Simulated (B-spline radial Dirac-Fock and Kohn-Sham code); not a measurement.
**Core and valence levels of Cm²⁹⁺**

System: the Cm²⁹⁺ ion, configuration [Kr] 4d10 4f14 5s2 5p5; nuclear rms radius 5.8153 fm (A = 247).

Calculated with a radial atomic solver, using Dirac-Fock ΔSCF + Breit + QED. No correlation. Energies are counted from the vacuum level. Subshells whose hole state is unreliable or did not converge are left out.

All terms are in eV, carry their sign (relaxation lowers the binding energy) and add up to the binding energy; ⟨r⟩ is the mean radius of the orbital in the initial state.

```
subshell  −ε (Koopmans)  relaxation    Gaunt  retardation      QED  binding energy  ⟨r⟩ (bohr)
      1s       130025.2      -93.31  -618.12        60.18  -298.47        129075.5       0.013
      2s        25545.1      -50.17   -77.19         6.13   -50.81         25373.0       0.053
   2p1/2        24673.4      -56.22  -129.19        11.84    -5.06         24494.7       0.043
   2p3/2        19927.5      -49.36   -80.06        19.49    -6.88         19810.7       0.053
      3s         7219.2      -23.40   -15.95         1.33   -11.97          7169.2       0.138
   3p1/2         6822.9      -25.01   -26.36         1.99    -1.56          6772.0       0.129
   3p3/2         5703.8      -21.44   -15.94         4.08    -1.89          5668.6       0.148
   3d3/2         5087.3      -25.08   -12.00         1.23     0.80          5052.2       0.128
   3d5/2         4867.2      -23.92    -8.58         1.34     0.26          4836.3       0.133
      4s         2500.5       -6.23    -4.14         0.38    -3.27          2487.3       0.297
   4p1/2         2317.4       -6.43    -6.72         0.52    -0.35          2304.5       0.295
   4d3/2         1721.4       -5.38    -2.43         0.24     0.24          1714.1       0.324
   4d5/2         1665.1       -4.96    -1.58         0.28     0.10          1659.0       0.334
   4f5/2         1286.3       -5.86    -0.44        -0.02     0.23          1280.2       0.316
   4f7/2         1271.0       -5.62    -0.04        -0.02     0.17          1265.5       0.321
      5s         1113.9       -0.72    -1.30         0.13    -0.99          1111.0       0.581
      5p          970.8       -0.61    -1.44         0.28    -0.12           968.9       0.647
```

For the deepest level, K (1s), the Breit terms make up -0.432 % of the binding energy, QED -0.231 % and orbital relaxation -0.072 %.

Spin-orbit splittings: 2p 4684.1 eV, 3p 1103.3 eV, 3d 215.9 eV, 4d 55.10 eV, 4f 14.64 eV.

Going to the tabulated ground configuration of the next ion removes an electron from O2,3 (5p), computed at 968.9 eV. NIST lists 950 ± 50 eV as the ionisation energy of this species (theoretical), -18.86 eV from the computed value, within the stated uncertainty.
